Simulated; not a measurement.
Trend from Ac2+ to Lr2+: ionisation energy by Delta-SCF between NIST ground configurations, and size. Method: scalar-relativistic Kohn-Sham, PBEsol, spin-polarised, spherical densities, finite nucleus; open shells are filled with parallel spins first (spin-orbit coupling, left out, can overturn this in heavy ions); Fermi nuclear charge, rms radius of each element as measured or else 0.836 A^(1/3) + 0.57 fm; computed with a radial shooting solver on a logarithmic mesh with Libxc functionals.

species  configuration  IE (eV)  NIST (eV)       kind  -e(HOMO) (eV)  outermost  <r> outermost (bohr)
Ac2+          [Rn] 7s1   17.665      17.44  semi-emp.    15.059 (7s)         7s                  3.67
Th2+      [Rn] 5f1 6d1   17.819      18.32  semi-emp.    14.076 (5f)         6d                  2.84
Pa2+      [Rn] 5f2 6d1   18.250       18.6  semi-emp.    14.481 (6d)         6d                  2.76
U2+           [Rn] 5f4   20.184       19.8       exp.    14.129 (5f)         6p                  1.85
Np2+          [Rn] 5f5   21.539       19.7  semi-emp.    15.258 (5f)         6p                  1.81
Pu2+          [Rn] 5f6   22.819       21.1  semi-emp.    16.325 (5f)         6p                  1.78
Am2+          [Rn] 5f7   24.036       21.7  semi-emp.    17.339 (5f)         6p                  1.75
Cm2+          [Rn] 5f8   21.441       20.1  semi-emp.    14.877 (5f)         6p                  1.72
Bk2+          [Rn] 5f9   22.790       21.6  semi-emp.    16.030 (5f)         6p                  1.69
Cf2+         [Rn] 5f10   24.066       22.4  semi-emp.    17.116 (5f)         6p                  1.66
Es2+         [Rn] 5f11   25.278       22.7  semi-emp.    18.147 (5f)         6p                  1.63
Fm2+         [Rn] 5f12   26.436       23.2  semi-emp.    19.129 (5f)         6p                  1.60
Md2+         [Rn] 5f13   27.544       24.3  semi-emp.    20.068 (5f)         6p                  1.57
No2+         [Rn] 5f14   28.609       25.8  semi-emp.    20.969 (5f)         6p                  1.55
Lr2+     [Rn] 5f14 7s1   21.991      21.80     theory    18.677 (7s)         7s                  2.97

Reference values: NIST Atomic Spectra Database (exp. = measured, semi-emp. = semi-empirical, theory = theoretical value adopted there). Open shells are spherical and high-spin; term and fine-structure splittings are not resolved. Spin-orbit splitting is averaged out at the scalar-relativistic level.

Time and hardware: 30 timed runs behind this took 0.31 to 0.38 s of wall time each (median 0.36 s), on one thread (processor not recorded).
